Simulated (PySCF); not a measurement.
Hirshfeld charges from PBE0/pcSseg-1 densities (PySCF) at GFN2-xTB geometries, gas phase, one conformer each. Species are given as SMILES. The Hirshfeld scheme divides the density at each point in proportion to the densities of the neutral, spherically averaged free atoms.

(1) Rank these species by the highest charge on any of their hydrogens, lowest value first.
A. `C=CC[Si@H](O)C#CC`
B. `C#CCC1CC(=O)C1`
C. `C[SiH2]C#C[Si@@H]1OCC[C@@H]1Cl`
D. `C1=CC1OC1C[SiH2]C1`

(2) For each of these, name the hydrogen and the heavy atom of highest charge and the atom of lowest charge, and give the mean charge of the hydrogens: `[CH:1]1=[CH:2][CH:3]1[O:4][CH:5]1[CH2:6][SiH2:7][CH2:8]1`; `[CH3:1][SiH2:2][C:3]#[C:4][Si@@H:5]1[O:6][CH2:7][CH2:8][C@@H:9]1[Cl:10]`; `[CH2:1]=[CH:2][CH2:3][Si@H:4]([OH:5])[C:6]#[C:7][CH3:8]`; `[CH:1]1=[CH:2][CH2:3][N:4]([CH:5]2[CH2:6][CH2:7][CH2:8]2)[CH2:9]1`; `[CH:1]#[C:2][CH2:3][CH:4]1[CH2:5][C:6](=[O:7])[CH2:8]1`.

Results:

(1) C (+0.048 e), D (+0.077 e), B (+0.090 e), A (+0.167 e).

(2) 
```csv
SMILES,H of highest charge,its q (e),heavy atom of highest charge,its q (e),atom of lowest charge,its q (e),mean q of all H (e)
C1=CC1OC1C[SiH2]C1,H on C2 (vinylic hydrogen),+0.077,Si7 (SiH2 silicon),+0.347,C8 (sp3 carbon bound to silicon),-0.178,+0.019
C[SiH2]C#C[Si@@H]1OCC[C@@H]1Cl,"H on C7, H on C8 or H on C1",+0.048,Si5 (oxygen-bound silicon),+0.428,O6 (silyl ether oxygen),-0.235,+0.014
C=CC[Si@H](O)C#CC,H on O5 (hydroxyl hydrogen),+0.167,Si4 (oxygen-bound silicon),+0.431,O5 (silanol oxygen),-0.308,+0.050
C1=CCN(C2CCC2)C1,H on C1 or H on C2 (vinylic hydrogen),+0.052,C5 (sp3 carbon bound to nitrogen),+0.016,N4 (tertiary amine nitrogen),-0.099,+0.036
C#CCC1CC(=O)C1,H on C1 (alkyne hydrogen),+0.090,C6 (ketone carbonyl carbon),+0.167,O7 (ketone oxygen),-0.241,+0.058
```

'Or' marks atoms within 0.002 e of each other.

Timing: 5 timed runs behind this (PBE0/pcSseg-1 NMR shielding; inputs of 16 to 22 atoms) needed 37 to 90 s of wall time each (median 42 s), on one thread of various Arm Neoverse and Intel Xeon processors (where recorded). Some hosts were shared with other jobs, which can slow a run.
